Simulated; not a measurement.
Two isomers of C2H9FSi2: A = `C[SiH2][SiH](C)F`, B = `C[SiH]([SiH3])CF`.

Calculated with an electronic-structure code (gas phase, PBE0-D4/def2-TZVP geometries, no zero-point term in ΔE). CCSD(T)/CBS is the MP2 limit (def2-TZVPP, def2-QZVPP) plus CCSD(T) − MP2 in def2-TZVPP, frozen cores. DFT in def2-TZVPP. B3LYP here is the variant with VWN-RPA as its local correlation; programs differ in this. One conformer a species, not always the lowest.

A:

Z-matrix (Å, degrees):
```
C
Si 1 1.876
H 1 1.092 2 110.9
H 1 1.092 2 110.5 3 120.1
H 1 1.092 2 110.7 3 -120.2
Si 2 2.346 1 112.0 3 -179.5
H 2 1.493 1 110.4 3 60.5
H 2 1.492 1 110.4 3 -57.7
F 6 1.614 2 108.2 1 55.5
C 6 1.861 2 113.4 1 176.0
H 6 1.492 2 110.5 1 -60.4
H 10 1.093 6 110.8 2 -178.1
H 10 1.092 6 111.3 2 -57.3
H 10 1.094 6 110.0 2 62.4
```

B:

```xyz
14

C    -1.0164   -1.1933   -1.0365
Si    0.3902   -0.4264   -0.0667
Si   -0.3190    0.3427    2.0288
C     1.1398    1.0215   -1.0449
F     0.1895    2.0292   -1.2076
H    -0.6607   -1.5856   -1.9924
H    -1.7859   -0.4450   -1.2394
H    -1.4772   -2.0138   -0.4824
H     1.4980   -1.4108    0.1205
H    -1.4571    1.2905    1.8885
H    -0.7663   -0.8007    2.8722
H     0.7934    1.0367    2.7345
H     1.4650    0.7036   -2.0420
H     2.0068    1.4514   -0.5326
```

Problem. Which isomer does CCSD(T)/CBS put lower? Give the gap. (Estimate.)

Solution. Computed: A, by 58.1 kcal/mol.

Problem. Give E(B) − E(A) in kcal/mol with B3LYP, B3LYP-D4, PBE-D4, B2PLYP, PBE0-D4, CCSD/def2-TZVPP, HF/def2-TZVPP. (Estimate.)

Solution. The program gave: B3LYP 56.2, B3LYP-D4 55.8, PBE-D4 53.6, B2PLYP 57.6, PBE0-D4 55.3, CCSD/def2-TZVPP 57.3, HF/def2-TZVPP 58.1. None reverses the order clearly.

Largest T1 diagnostic: 0.012.

From PBE to PBE0 (25 % exact exchange), in def2-TZVPP and without D4, E(B) − E(A) moves by +1.6 kcal/mol.

Wall times of runs on species here (14 atoms): PBE-D4/def2-TZVPP single point (2 runs), 1.2 to 1.6 s each; PBE0-D4/def2-TZVPP single point (2 runs), 1.5 to 1.9 s each; B3LYP-D4/def2-TZVPP single point (2 runs), 2.5 to 3.1 s each; PBE0-D4/def2-TZVP relaxation (2 runs), 13 to 17 s each; PBE0-D4/def2-TZVP vibrational analysis, 1.8 min; CCSD(T)/def2-TZVPP single point (2 runs), 3.3 to 4.3 min each. They ran on 4 threads of AMD EPYC 9R45. The hosts were shared with other jobs. The program was a development build.
